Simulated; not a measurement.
Two structures of CH5F2NSi, singlet, reached by relaxing down either side of one saddle point (PBE0-D4/def2-TZVP). Energies are electronic, without zero-point energy. Basis: def2-TZVPP and def2-QZVPP; cores frozen in the correlated methods. Extrapolation: Hartree–Fock as exp(−7.88 √X), correlation as X^−2.97. First:

Si1  (-0.518, -0.397, -1.845)
F2  (0.375, -1.685, -1.362)
F3  (-1.868, -0.661, -0.951)
H4  (-0.229, 1.577, -0.239)
N5  (0.269, 0.691, -0.260)
C6  (0.204, 0.027, 1.053)
H7  (1.231, 0.907, -0.505)
H8  (-0.839, -0.189, 1.278)
H9  (0.742, -0.917, 0.988)
H10  (0.634, 0.647, 1.842)
(Å)

Second:

```xyz
10
angstrom
Si -0.4646 0.0354 -1.3103
F -0.1045 -1.4029 -1.8898
F -2.0036 -0.0936 -0.9360
H -0.2577 1.0251 -2.3784
N 0.4131 0.4664 0.0568
C 0.3351 -0.1560 1.3645
H 1.1873 1.0997 -0.0602
H -0.5821 -0.7431 1.4366
H 1.1772 -0.8279 1.5606
H 0.2998 0.5970 2.1564
```

(1) Which bonds change from the first to the second?

(2) Give the saddle point's structure and its height above each. (To be estimated.)

No T1 diagnostic of these runs exceeds 0.014. The restricted Hartree–Fock reference is unstable towards an unrestricted one at one or more of these structures.

Results:

(1) CH₅N ([CH3][NH2]) + SiF₂ → CH₅F₂NSi ([CH3][NH][SiH]([F])[F]); bonds formed: Si1–H4; dative contacts that become bonds: Si1–N5; bonds broken: H4–N5.

(2) By the calculation: 43.07 kcal/mol above the first and 75.14 kcal/mol above the second (CCSD(T) at an estimated basis limit (MP2 extrapolated from triple and quadruple zeta, plus CCSD(T) − MP2 in triple zeta)).
| atom | x (Å) | y (Å) | z (Å) |
| --- | --- | --- | --- |
| Si1 | -0.5324 | -0.1463 | -1.6045 |
| F2 | 0.2730 | -1.3586 | -2.2836 |
| F3 | -1.7652 | -0.8685 | -0.8654 |
| H4 | -0.2778 | 1.3232 | -0.9639 |
| N5 | 0.3987 | 0.4077 | -0.1273 |
| C6 | 0.1860 | 0.0632 | 1.2754 |
| H7 | 1.3563 | 0.6765 | -0.3360 |
| H8 | -0.8733 | -0.1442 | 1.4266 |
| H9 | 0.7476 | -0.8348 | 1.5480 |
| H10 | 0.4869 | 0.8818 | 1.9310 |

Losses and insertions of silylenes and their heavier kin drive the gas-phase chemistry of silicon and germanium vapour deposition.

Labels in which every atom is bracketed show which atoms are joined, not bond orders.

For scale, one of the runs: CCSD(T)/def2-TZVPP, 236 basis functions, launched by `dft run in.yaml --threads 4 --pin off --events-out ev --progress --plain --max-ram 9574MiB`. Hardware: 4 CPU threads of an Intel Xeon, shared host. Wall time 2.9 min; peak host memory 4.6 GiB.
